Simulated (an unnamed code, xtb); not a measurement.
**Relative energy of two structures of C2H5F2GaO**

Structure X: a singlet given by its coordinates. Structure Y: `OC[CH2][Ga]([F])[F]`, a singlet. Both are isolated molecules in the gas phase, relaxed with PBE0-D4/def2-SVP; the shapes shown needn't be the lowest conformers.

X (Å):

```xyz
11

C     2.0725    1.7670    2.2011
C     1.3088    2.4790    1.0976
F    -0.5074   -0.1885    0.6030
F     1.5479    0.3147   -1.4009
Ga    0.8621    0.8109    0.1348
O     2.2924    0.4314    1.6719
H     2.3872   -0.2469    2.3524
H     1.4818    1.6967    3.1280
H     3.0514    2.2141    2.4354
H     1.9417    3.1427    0.4933
H     0.4381    3.0401    1.4604
```

Close contacts (Å): C1–C2 1.52, C1–O6 1.45, C2–Ga5 1.98, F3–Ga5 1.76, F4–Ga5 1.75, Ga5–O6 2.13, C1–H8 1.10, C1–H9 1.10, C2–H10 1.10, C2–H11 1.10, O6–H7 0.97.

Y (Å):

```tsv
atom	x (Å)	y (Å)	z (Å)
C	0.7170	0.1817	0.7749
C	1.4385	0.8530	-0.3760
F	-0.9971	-0.1275	-2.2895
F	1.1405	1.3032	-3.6053
Ga	0.5407	0.6820	-2.0872
O	1.4762	0.3952	1.9339
H	1.0286	-0.0245	2.6753
H	0.5929	-0.8991	0.5602
H	-0.3052	0.6000	0.8716
H	2.4546	0.4390	-0.4853
H	1.5651	1.9292	-0.1710
```

Task: Estimate E(Y) − E(X) at the level CCSD(T)/def2-SVP + ΔMP2/def2-TZVPP.

Result: Calculated at CCSD(T)/def2-SVP + ΔMP2/def2-TZVPP: E(Y) − E(X) = +41.2 kJ/mol, so structure X lies lower.

How the difference moves with the method:

```csv
level,geometry,E(Y) − E(X) (kJ/mol),departure from the last row (kJ/mol),"job, with rough time for the two"
PBE0-D4/def2-SVP,PBE0-D4/def2-SVP,+45.9,+4.7,"optimisation, 48 s"
HF/def2-SVP,PBE0-D4/def2-SVP,+44.5,+3.3,part of the CCSD(T) run
MP2/def2-SVP,PBE0-D4/def2-SVP,+49.4,+8.2,part of the CCSD(T) run
CCSD(T)/def2-SVP,PBE0-D4/def2-SVP,+49.0,+7.9,single point
CCSD(T)/def2-SVP + ΔMP2/def2-TZVPP,PBE0-D4/def2-SVP,+41.2,,"single point, 36 s"
```

The levels shown agree on the order. The largest departure from CCSD(T)/def2-SVP + ΔMP2/def2-TZVPP is that of MP2/def2-SVP, 8.2 kJ/mol. Levels run at GFN2-xTB geometries aren't shown. The last row adds to CCSD(T) the change of the MP2 difference between the two basis sets, here −7.9 kJ/mol.

With thermal terms from frequencies at re-optimised GFN2-xTB minima (ideal gas, soft modes damped towards free rotors, one conformer each, 298.15 K, 1 atm): on the last row, ΔE + ΔZPE = +39.6, ΔH = +40.4, ΔG = +37.5 kJ/mol.

The correlated steps freeze 14 core orbitals; the filled d shell of Ga is correlated, in a basis made for valence electrons. Codes used: unnamed code, xtb 6.7.1; the last row on 2 threads of Intel(R) Xeon(R) 6975P-C (Granite Rapids) on a shared host.

Wall-clock times with 11 atoms in the input: unnamed code (10 runs), 0.24 to 26 s each. They ran on 2 threads of Intel Xeon 6975P-C (Granite Rapids). The machines were shared with other jobs. The unnamed code was a development build.
